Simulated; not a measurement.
Level of theory: the program with frozen-core CCSDT(Q)/6-31g // B3LYP-D3(BJ)/def2-TZVP.

Input:
```yaml
crystal:
  periodic: [false, false, false]
  atoms:
    - { symbol: Si, position_ang: [2.161377, -0.053203, 0.011532] }
    - { symbol: Si, position_ang: [-0.121725, 0.003041, -0.000639] }
    - { symbol: H, position_ang: [-1.049024, -1.164607, -0.005336] }
    - { symbol: H, position_ang: [-0.990628, 1.21477, -0.005556] }
basis:
  gaussian: { orbitals: "6-31g" }
correlation:
  method: ccsdt_q
magnetization:
  spin_polarized: true
  initial_magnetization: 2
```

Output:

```
WARN dft: RAYON_NUM_THREADS=2 ignored (pool sized by the plan → 2); use --threads N
Functional definition: HF
619 factors; integrals over basis functions are off by at most 5.9e-8 eV
mean field evaluation 1: about -15750.6366 eV, gradient 5.6e0 eV
mean field evaluation 2: about -15750.6400 eV, gradient 5.6e0 eV
mean field evaluation 4: about -15751.1404 eV, gradient 6.4e-1 eV
mean field evaluation 8: about -15751.1663 eV, gradient 2.6e-3 eV
mean field evaluation 16: about -15751.1365 eV, gradient 6.3e-1 eV
mean field evaluation 32: about -15751.0701 eV, gradient 1.0e0 eV
mean field evaluation 64: about -15748.5518 eV, gradient 4.6e-2 eV
mean field evaluation 96: about -15748.4021 eV, gradient 5.8e-4 eV
mean field evaluation 128: about -15750.0196 eV, gradient 1.9e0 eV
mean field -15751.16603668 eV, -578.8446753243 hartree, gradient 1.5e-6 eV, S^2 2.010748; 11 other end points of the search recorded, 0 dependent functions left out
determinant -15751.16603668 eV, -578.8446753243 hartree, with singles and doubles -15753.91997890 eV, -578.9458808340 hartree
determinant -15750.09588775 eV, -578.8053480765 hartree, with singles and doubles -15752.70850325 eV, -578.9013599250 hartree
determinant -15749.59726466 eV, -578.7870240158 hartree, with singles and doubles -15753.14399415 eV, -578.9173639204 hartree
determinant -15748.55131852 eV, -578.7485862041 hartree, with singles and doubles -15750.85569728 eV, -578.8332705615 hartree
determinant -15748.40209377 eV, -578.7431022956 hartree, with singles and doubles -15751.14245700 eV, -578.8438087871 hartree
determinant -15748.11804965 eV, -578.7326638668 hartree, with singles and doubles -15751.19754610 eV, -578.8458332741 hartree
determinant -15747.89079285 eV, -578.7243123336 hartree, with singles and doubles -15750.62415097 eV, -578.8247613915 hartree
determinant -15747.85142951 eV, -578.7228657576 hartree, with singles and doubles -15750.82066094 eV, -578.8319829998 hartree
10 core orbitals not correlated
reference -15751.16603668 eV, -578.8446753243 hartree; 6, 4 occupied and 14, 16 virtual orbitals, 619 factors
second order -2.02926588 eV of doubles, -0.00000000 eV of singles
cycle   1  -2.50190259 eV  change   -4.7e-1 eV  update   7.3e-2
cycle   2  -2.81002043 eV  change   -3.1e-1 eV  update   3.4e-2
cycle   3  -2.83293320 eV  change   -2.3e-2 eV  update   1.1e-2
cycle   4  -2.83726076 eV  change   -4.3e-3 eV  update   5.8e-3
cycle   5  -2.83780546 eV  change   -5.4e-4 eV  update   2.3e-3
cycle   6  -2.83694646 eV  change    8.6e-4 eV  update   9.0e-4
cycle   7  -2.83685556 eV  change    9.1e-5 eV  update   3.8e-4
cycle   8  -2.83698432 eV  change   -1.3e-4 eV  update   1.6e-4
cycle   9  -2.83696147 eV  change    2.3e-5 eV  update   7.9e-5
cycle  10  -2.83693013 eV  change    3.1e-5 eV  update   3.4e-5
cycle  11  -2.83693443 eV  change   -4.3e-6 eV  update   1.7e-5
cycle  12  -2.83693857 eV  change   -4.1e-6 eV  update   7.0e-6
cycle  13  -2.83694286 eV  change   -4.3e-6 eV  update   3.1e-6
cycle  14  -2.83694140 eV  change    1.5e-6 eV  update   1.4e-6
cycle  15  -2.83694018 eV  change    1.2e-6 eV  update   6.1e-7
perturbative correction -0.00398312 eV, -0.0001463769 hartree
Total energy: -15754.00695998 eV, -578.9490773298 hartree
```
